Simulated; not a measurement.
The numbers below are computed, except where a source is named.
The iridium ion Ir9+, configuration [Kr] 4d10 4f14 5p6 5d2 (not the ground configuration). Level of theory: non-relativistic Kohn-Sham, XLYP, spin-polarised, spherical densities, point nucleus; open shells are filled with parallel spins first (spin-orbit coupling, left out, can overturn this in heavy ions); relativity is left out, which matters for an element this heavy (a radial shooting solver on a logarithmic mesh with Libxc functionals).

Unscreened Slater integrals over Kohn-Sham orbitals (hartree). They are taken over the spin-up orbitals. Empty in this configuration: 5s.

\begin{tabular}{lr}
integral & value \\ \hline
F0(5d,5d) & 0.71771 \\
F2(5d,5d) & 0.38756 \\
F4(5d,5d) & 0.26468 \\
F0(5d,5p) & 0.76581 \\
F2(5d,5p) & 0.40758 \\
G1(5d,5p) & 0.50985 \\
G3(5d,5p) & 0.32274 \\
F0(5d,4f) & 0.90120 \\
F2(5d,4f) & 0.24398 \\
F4(5d,4f) & 0.11985 \\
G1(5d,4f) & 0.080888 \\
G3(5d,4f) & 0.079546 \\
G5(5d,4f) & 0.064660 \\
F0(5d,4d) & 0.90897 \\
F2(5d,4d) & 0.23029 \\
F4(5d,4d) & 0.10629 \\
G0(5d,4d) & 0.053940 \\
G2(5d,4d) & 0.066175 \\
G4(5d,4d) & 0.055500 \\
F0(5d,5s) & 0.78348 \\
G2(5d,5s) & 0.38496 \\
F0(5p,5p) & 0.82863 \\
F2(5p,5p) & 0.45285 \\
F0(5p,4f) & 1.0164 \\
F2(5p,4f) & 0.31566 \\
G2(5p,4f) & 0.11271 \\
G4(5p,4f) & 0.098314 \\
F0(5p,4d) & 1.0270 \\
F2(5p,4d) & 0.30174 \\
G1(5p,4d) & 0.082212 \\
G3(5p,4d) & 0.082265 \\
F0(5p,5s) & 0.85261 \\
G1(5p,5s) & 0.59477 \\
F0(4f,4f) & 1.7800 \\
F2(4f,4f) & 0.88594 \\
F4(4f,4f) & 0.56448 \\
F6(4f,4f) & 0.40865 \\
F0(4f,4d) & 1.8176 \\
F2(4f,4d) & 0.89696 \\
F4(4f,4d) & 0.57852 \\
G1(4f,4d) & 1.0237 \\
G3(4f,4d) & 0.66191 \\
G5(4f,4d) & 0.47339 \\
F0(4f,5s) & 1.0672 \\
G3(4f,5s) & 0.12151 \\
F0(4d,4d) & 1.8754 \\
F2(4d,4d) & 0.95717 \\
F4(4d,4d) & 0.64292 \\
F0(4d,5s) & 1.0793 \\
G2(4d,5s) & 0.097128 \\
F0(5s,5s) & 0.87949 \\
\end{tabular}

Derived for the open shells (J is the average intra-shell exchange parameter used in DFT+U). 5d: Racah B = F2/49 - 5 F4/441 = 0.004909 hartree, C = 35 F4/441 = 0.02101 hartree, C/B = 4.28, F4/F2 = 0.683, J = (F2 + F4)/14 = 0.04659 hartree.

Time and hardware: the calculation behind this took 0.33 s (wall time) on one thread (processor not recorded).
